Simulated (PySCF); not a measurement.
CH$_{3}$Cl$_{2}$Si, charge +1, singlet, geometry from GFN2-xTB (a state made from the parent by changing its charge), with bond 6-1 at 1.6 times its length; M062X/STO-3G in PySCF.

Input for PySCF:
```python
from pyscf import gto, scf, dft

mol = gto.Mole()
mol.atom = '''
    C    -2.08200778   -0.48866782    0.01871865
    Si   -0.25403364   -0.06381636    0.00098180
    Cl    1.08435686   -1.48028020   -0.01201696
    Cl    0.29715166    1.80615433   -0.00016767
    H    -2.54526617   -0.21905203    0.97103995
    H    -2.36855343   -2.19327126   -0.23293450
    H    -2.63076215    0.05867264   -0.75139352
'''
mol.basis = 'sto-3g'
mol.charge = 1
mol.verbose = 4
mol.build()

mf = dft.RKS(mol)
mf.xc = 'm062x'
mf.diis = False
mf.max_cycle = 100
mf.kernel()
```

It wrote (shortened):

```
PySCF version 2.14.0

[INPUT] verbose = 4
[INPUT] num. atoms = 7
[INPUT] num. electrons = 56
[INPUT] charge = 1
[INPUT] spin (= nelec alpha-beta = 2S) = 0
[INPUT] symmetry False subgroup None
[INPUT] Mole.unit = angstrom
[INPUT] Symbol           X                Y                Z      unit          X                Y                Z       unit  Magmom
[...]
nuclear repulsion = 261.496700095932
number of shells = 21
number of NR pGTOs = 105
number of NR cGTOs = 35
basis = sto-3g
ecp = {}

******** <class 'pyscf.dft.rks.RKS'> ********
method = RKS
initial guess = minao
damping factor = 0
level_shift factor = 0
DIIS disabled
SCF conv_tol = 1e-09
SCF conv_tol_grad = None
SCF max_cycles = 100
direct_scf = True
direct_scf_tol = 1e-13
XC library pyscf.dft.libxc version 7.1.2
    S. Lehtola, C. Steigemann, M. J. T. Oliveira, and M. A. L. Marques,  SoftwareX 7, 1–5 (2018)
XC functionals = m062x
    Y. Zhao and D. G. Truhlar,  Theor. Chem. Acc. 120, 215 (2008)
    Y. Zhao and D. G. Truhlar,  Theor. Chem. Acc. 120, 215 (2008)
radial grids:
    Treutler-Ahlrichs [JCP 102, 346 (1995); DOI:10.1063/1.469408] (M4) radial grids

becke partition: Becke, JCP 88, 2547 (1988); DOI:10.1063/1.454033
pruning grids: <function nwchem_prune>
grids dens level: 3
symmetrized grids: False
atomic radii adjust function: <function treutler_atomic_radii_adjust>
small_rho_cutoff = 0
Set gradient conv threshold to 3.16228e-05
Initial guess from minao.
tot grids = 100488
init E= -1235.56261259446
[...]
cycle= 1 E= -1235.5655420801  delta_E= -0.00293  |g|= 0.485  |ddm|= 3.14
[...]
cycle= 2 E= -1235.60212790775  delta_E= -0.0366  |g|= 0.464  |ddm|= 1.98
[...]
cycle= 3 E= -1235.6410728963  delta_E= -0.0389  |g|= 0.338  |ddm|= 1.53
[...]
cycle= 4 E= -1235.64563978558  delta_E= -0.00457  |g|= 0.34  |ddm|= 1.26
[...]
cycle= 5 E= -1235.64940122971  delta_E= -0.00376  |g|= 0.326  |ddm|= 1.14
[...]
cycle= 6 E= -1235.63829771209  delta_E= 0.0111  |g|= 0.376  |ddm|= 1.13
[...]
cycle= 7 E= -1235.62273329758  delta_E= 0.0156  |g|= 0.427  |ddm|= 1.22
[...]
cycle= 8 E= -1235.59558704405  delta_E= 0.0271  |g|= 0.504  |ddm|= 1.38
[...]
cycle= 9 E= -1235.55855102502  delta_E= 0.037  |g|= 0.59  |ddm|=  1.6
[...]
cycle= 10 E= -1235.50914794621  delta_E= 0.0494  |g|= 0.687  |ddm|= 1.86
[...]
cycle= 11 E= -1235.44242194277  delta_E= 0.0667  |g|= 0.793  |ddm|= 2.15
[...]
cycle= 12 E= -1235.36274381952  delta_E= 0.0797  |g|= 0.907  |ddm|= 2.49
[...]
cycle= 13 E= -1235.25921406591  delta_E= 0.104  |g|= 1.01  |ddm|= 2.84
[...]
cycle= 14 E= -1235.13538064839  delta_E= 0.124  |g|= 1.16  |ddm|= 3.23
[...]
cycle= 15 E= -1234.98926786912  delta_E= 0.146  |g|= 1.25  |ddm|= 3.65
[...]
cycle= 16 E= -1234.74643585673  delta_E= 0.243  |g|=  1.5  |ddm|= 4.14
[...]
cycle= 17 E= -1234.51795971412  delta_E= 0.228  |g|= 1.53  |ddm|= 4.73
[...]
cycle= 18 E= -1233.65914105809  delta_E= 0.859  |g|= 2.17  |ddm|= 5.62
[...]
cycle= 19 E= -1233.32646708531  delta_E= 0.333  |g|= 1.92  |ddm|=  6.7
[...]
cycle= 20 E= -1221.4507759311  delta_E= 11.9  |g|= 3.27  |ddm|= 11.7
[...]
cycle= 21 E= -1225.74134155197  delta_E= -4.29  |g|= 1.44  |ddm|= 13.6
[...]
cycle= 22 E= -1216.89851631373  delta_E= 8.84  |g|= 2.39  |ddm|= 14.2
[...]
cycle= 23 E= -1223.88358856473  delta_E= -6.99  |g|= 1.48  |ddm|= 14.2
[...]
cycle= 24 E= -1218.6458845661  delta_E= 5.24  |g|= 2.33  |ddm|= 14.2
[...]
cycle= 25 E= -1223.873736704  delta_E= -5.23  |g|= 1.47  |ddm|= 14.2
[...]
cycle= 26 E= -1218.64029130419  delta_E= 5.23  |g|= 2.33  |ddm|= 14.2
[...]
cycle= 27 E= -1223.87369991815  delta_E= -5.23  |g|= 1.47  |ddm|= 14.2
[...]
cycle= 28 E= -1218.63996600909  delta_E= 5.23  |g|= 2.33  |ddm|= 14.2
[...]
cycle= 29 E= -1223.87370017697  delta_E= -5.23  |g|= 1.47  |ddm|= 14.2
[...]
cycle= 30 E= -1218.63995184298  delta_E= 5.23  |g|= 2.33  |ddm|= 14.2
[...]
cycle= 31 E= -1223.87370021366  delta_E= -5.23  |g|= 1.47  |ddm|= 14.2
[...]
cycle= 32 E= -1218.63995122085  delta_E= 5.23  |g|= 2.33  |ddm|= 14.2
[...]
cycle= 33 E= -1223.87370021574  delta_E= -5.23  |g|= 1.47  |ddm|= 14.2
[...]
cycle= 34 E= -1218.63995119329  delta_E= 5.23  |g|= 2.33  |ddm|= 14.2
[...]
cycle= 35 E= -1223.87370021584  delta_E= -5.23  |g|= 1.47  |ddm|= 14.2
[...]
cycle= 36 E= -1218.63995119206  delta_E= 5.23  |g|= 2.33  |ddm|= 14.2
[...]
cycle= 37 E= -1223.87370021584  delta_E= -5.23  |g|= 1.47  |ddm|= 14.2
[...]
cycle= 38 E= -1218.63995119201  delta_E= 5.23  |g|= 2.33  |ddm|= 14.2
[...]
cycle= 39 E= -1223.87370021584  delta_E= -5.23  |g|= 1.47  |ddm|= 14.2
[...]
cycle= 40 E= -1218.639951192  delta_E= 5.23  |g|= 2.33  |ddm|= 14.2
[...]
cycle= 41 E= -1223.87370021584  delta_E= -5.23  |g|= 1.47  |ddm|= 14.2
[...]
cycle= 42 E= -1218.639951192  delta_E= 5.23  |g|= 2.33  |ddm|= 14.2
[...]
cycle= 43 E= -1223.87370021584  delta_E= -5.23  |g|= 1.47  |ddm|= 14.2
[...]
cycle= 44 E= -1218.639951192  delta_E= 5.23  |g|= 2.33  |ddm|= 14.2
[...]
cycle= 45 E= -1223.87370021584  delta_E= -5.23  |g|= 1.47  |ddm|= 14.2
[...]
cycle= 46 E= -1218.639951192  delta_E= 5.23  |g|= 2.33  |ddm|= 14.2
[...]
cycle= 47 E= -1223.87370021584  delta_E= -5.23  |g|= 1.47  |ddm|= 14.2
[...]
cycle= 48 E= -1218.639951192  delta_E= 5.23  |g|= 2.33  |ddm|= 14.2
[...]
cycle= 49 E= -1223.87370021584  delta_E= -5.23  |g|= 1.47  |ddm|= 14.2
[...]
cycle= 50 E= -1218.639951192  delta_E= 5.23  |g|= 2.33  |ddm|= 14.2
[...]
cycle= 51 E= -1223.87370021584  delta_E= -5.23  |g|= 1.47  |ddm|= 14.2
[...]
cycle= 52 E= -1218.639951192  delta_E= 5.23  |g|= 2.33  |ddm|= 14.2
[...]
cycle= 53 E= -1223.87370021584  delta_E= -5.23  |g|= 1.47  |ddm|= 14.2
[...]
cycle= 54 E= -1218.639951192  delta_E= 5.23  |g|= 2.33  |ddm|= 14.2
[...]
cycle= 55 E= -1223.87370021584  delta_E= -5.23  |g|= 1.47  |ddm|= 14.2
[...]
cycle= 56 E= -1218.639951192  delta_E= 5.23  |g|= 2.33  |ddm|= 14.2
[...]
cycle= 57 E= -1223.87370021584  delta_E= -5.23  |g|= 1.47  |ddm|= 14.2
[...]
cycle= 58 E= -1218.639951192  delta_E= 5.23  |g|= 2.33  |ddm|= 14.2
[...]
cycle= 59 E= -1223.87370021584  delta_E= -5.23  |g|= 1.47  |ddm|= 14.2
[...]
cycle= 60 E= -1218.639951192  delta_E= 5.23  |g|= 2.33  |ddm|= 14.2
[...]
cycle= 61 E= -1223.87370021584  delta_E= -5.23  |g|= 1.47  |ddm|= 14.2
[...]
cycle= 62 E= -1218.639951192  delta_E= 5.23  |g|= 2.33  |ddm|= 14.2
[...]
cycle= 63 E= -1223.87370021584  delta_E= -5.23  |g|= 1.47  |ddm|= 14.2
[...]
cycle= 64 E= -1218.639951192  delta_E= 5.23  |g|= 2.33  |ddm|= 14.2
[...]
cycle= 65 E= -1223.87370021584  delta_E= -5.23  |g|= 1.47  |ddm|= 14.2
[...]
cycle= 66 E= -1218.639951192  delta_E= 5.23  |g|= 2.33  |ddm|= 14.2
[...]
cycle= 67 E= -1223.87370021584  delta_E= -5.23  |g|= 1.47  |ddm|= 14.2
[...]
cycle= 68 E= -1218.639951192  delta_E= 5.23  |g|= 2.33  |ddm|= 14.2
[...]
cycle= 69 E= -1223.87370021584  delta_E= -5.23  |g|= 1.47  |ddm|= 14.2
[...]
cycle= 70 E= -1218.639951192  delta_E= 5.23  |g|= 2.33  |ddm|= 14.2
[...]
cycle= 71 E= -1223.87370021584  delta_E= -5.23  |g|= 1.47  |ddm|= 14.2
[...]
cycle= 72 E= -1218.639951192  delta_E= 5.23  |g|= 2.33  |ddm|= 14.2
[...]
cycle= 73 E= -1223.87370021584  delta_E= -5.23  |g|= 1.47  |ddm|= 14.2
[...]
cycle= 74 E= -1218.639951192  delta_E= 5.23  |g|= 2.33  |ddm|= 14.2
[...]
cycle= 75 E= -1223.87370021584  delta_E= -5.23  |g|= 1.47  |ddm|= 14.2
[...]
cycle= 76 E= -1218.639951192  delta_E= 5.23  |g|= 2.33  |ddm|= 14.2
[...]
cycle= 77 E= -1223.87370021584  delta_E= -5.23  |g|= 1.47  |ddm|= 14.2
[...]
cycle= 78 E= -1218.639951192  delta_E= 5.23  |g|= 2.33  |ddm|= 14.2
[...]
cycle= 79 E= -1223.87370021584  delta_E= -5.23  |g|= 1.47  |ddm|= 14.2
[...]
cycle= 80 E= -1218.639951192  delta_E= 5.23  |g|= 2.33  |ddm|= 14.2
[...]
cycle= 81 E= -1223.87370021584  delta_E= -5.23  |g|= 1.47  |ddm|= 14.2
[...]
cycle= 82 E= -1218.639951192  delta_E= 5.23  |g|= 2.33  |ddm|= 14.2
[...]
cycle= 83 E= -1223.87370021584  delta_E= -5.23  |g|= 1.47  |ddm|= 14.2
[...]
cycle= 84 E= -1218.639951192  delta_E= 5.23  |g|= 2.33  |ddm|= 14.2
[...]
cycle= 85 E= -1223.87370021584  delta_E= -5.23  |g|= 1.47  |ddm|= 14.2
[...]
cycle= 86 E= -1218.639951192  delta_E= 5.23  |g|= 2.33  |ddm|= 14.2
[...]
cycle= 87 E= -1223.87370021584  delta_E= -5.23  |g|= 1.47  |ddm|= 14.2
[...]
cycle= 88 E= -1218.639951192  delta_E= 5.23  |g|= 2.33  |ddm|= 14.2
[...]
cycle= 89 E= -1223.87370021584  delta_E= -5.23  |g|= 1.47  |ddm|= 14.2
[...]
cycle= 90 E= -1218.639951192  delta_E= 5.23  |g|= 2.33  |ddm|= 14.2
[...]
cycle= 91 E= -1223.87370021584  delta_E= -5.23  |g|= 1.47  |ddm|= 14.2
[...]
cycle= 92 E= -1218.639951192  delta_E= 5.23  |g|= 2.33  |ddm|= 14.2
[...]
cycle= 93 E= -1223.87370021584  delta_E= -5.23  |g|= 1.47  |ddm|= 14.2
[...]
cycle= 94 E= -1218.639951192  delta_E= 5.23  |g|= 2.33  |ddm|= 14.2
[...]
cycle= 95 E= -1223.87370021584  delta_E= -5.23  |g|= 1.47  |ddm|= 14.2
[...]
cycle= 96 E= -1218.639951192  delta_E= 5.23  |g|= 2.33  |ddm|= 14.2
[...]
cycle= 97 E= -1223.87370021584  delta_E= -5.23  |g|= 1.47  |ddm|= 14.2
[...]
cycle= 98 E= -1218.639951192  delta_E= 5.23  |g|= 2.33  |ddm|= 14.2
[...]
cycle= 99 E= -1223.87370021584  delta_E= -5.23  |g|= 1.47  |ddm|= 14.2
[...]
cycle= 100 E= -1218.639951192  delta_E= 5.23  |g|= 2.33  |ddm|= 14.2
SCF not converged.
SCF energy = -1218.639951192
```

The run did not converge; its last values are not results.
